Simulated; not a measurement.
Polarisability of the francium ion Fr3+, [Hg] 6p4, at imaginary frequency. Calculated with a radial shooting solver on a logarithmic mesh with Libxc functionals: non-relativistic Kohn-Sham, LB94 model potential, spin-unpolarised, spherical densities, point nucleus; relativity is left out, which matters for an element this heavy. Response by self-consistent Sternheimer equations with the Hartree and adiabatic LDA kernel.

w (hartree)  alpha1(iw) (bohr^3)
0.00266                    12.08
0.0143                     12.08
0.0360                     12.06
0.0697                     11.98
0.118                      11.78
0.186                      11.36
0.280                      10.57
0.413                      9.277
0.605                      7.463
0.892                      5.392
1.35                       3.500
2.12                       2.060
3.59                       1.058
6.94                      0.4110
17.5                     0.09927

Static values: alpha1 = 12.09 bohr^3 (1.791 angstrom^3; uncoupled 21.39). C6 = 91.11, triple-dipole C9 = 777.6 atomic units. One-pole (London) frequency 4 C6 / (3 alpha1^2) = 0.832 hartree, against 1.551 for minus the highest occupied eigenvalue.

Run time: the run behind this took 1 s (wall time) on one thread (processor not recorded).
